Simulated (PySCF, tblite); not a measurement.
Isomers of C5H13OSi (doublet state), one GFN2-xTB conformer each. Single-point energies are computed at B3LYP/pcH-1 (PySCF, gas phase, no added dispersion term), electronic only. GFN2-xTB treats the open shell by occupation alone, and not every SCF solution was tested for stability.

| SMILES | GFN2-xTB relative energy (kcal/mol) |
| --- | --- |
| CCC(CC)O[SiH2] | 0.0 |
| [CH2]CO[SiH2]CCC | 24.2 |
| C[CH]O[SiH2]CCC | 12.6 |

Conformers: `[CH3:1][CH2:2][CH:3]([CH2:4][CH3:5])[O:6][SiH2:7]` (doublet state) with C1–C2–C3–C4 -175°, C2–C3–C4–C5 70°, C2–C3–O6–Si7 -137°, C3–O6–Si7–H 61° and -67°; `[CH2:1][CH2:2][O:3][SiH2:4][CH2:5][CH2:6][CH3:7]` (doublet state) with H–C1–C2–O3 -2° and -178°, C1–C2–O3–Si4 -72°, C2–O3–Si4–C5 -179°, O3–Si4–C5–C6 175°, Si4–C5–C6–C7 179°; `[CH3:1][CH:2][O:3][SiH2:4][CH2:5][CH2:6][CH3:7]` (doublet state) with C1–C2–O3–Si4 168°, C2–O3–Si4–C5 177°, O3–Si4–C5–C6 178°, Si4–C5–C6–C7 178°.

What does B3LYP/pcH-1 give for the same structures?

```
          SMILES  B3LYP/pcH-1 E (Eh)  B3LYP/pcH-1 (kcal/mol)  GFN2-xTB (kcal/mol)  point group
 C[CH]O[SiH2]CCC          -563.09773                     0.0                 12.6           C1
  CCC(CC)O[SiH2]          -563.09293                     3.0                  0.0           C1
[CH2]CO[SiH2]CCC          -563.08385                     8.7                 24.2           C1
```

GFN2-xTB puts CCC(CC)O[SiH2] lowest instead; measured from each level's own lowest isomer, the values differ by up to 15.5 kcal/mol ([CH2]CO[SiH2]CCC: 24.2 against 8.7). Neighbours under 5.0 kcal/mol apart (C[CH]O[SiH2]CCC and CCC(CC)O[SiH2]) can change places with a better method, another conformer or zero-point energy.

What happens when harmonic zero-point energies from GFN2-xTB frequencies are added?

```json
{"SMILES": "C[CH]O[SiH2]CCC", "ZPE (kcal/mol)": "103.1", "electronic (kcal/mol)": "0.0", "with ZPE (kcal/mol)": "0.0"}
{"SMILES": "CCC(CC)O[SiH2]", "ZPE (kcal/mol)": "105.5", "electronic (kcal/mol)": "3.0", "with ZPE (kcal/mol)": "5.4"}
{"SMILES": "[CH2]CO[SiH2]CCC", "ZPE (kcal/mol)": "102.4", "electronic (kcal/mol)": "8.7", "with ZPE (kcal/mol)": "8.0"}
```

The zero-point energies span 3.1 kcal/mol. The order is unchanged.

As an exercise, what shares would exp(−E/RT) give at 298.15 K from these electronic energies alone (no entropy, no degeneracies)?

RT = 0.592 kcal/mol: C[CH]O[SiH2]CCC 99.4 %, CCC(CC)O[SiH2] 0.6 %, [CH2]CO[SiH2]CCC under 0.1 %.

Wall times with 20 atoms in the input: PySCF (3 runs), 65 s to 2 min each. They ran on one thread of AMD EPYC 9R45 or Arm Neoverse V2. Each time covers all that its run computed. The hosts were shared, so the times are rough.
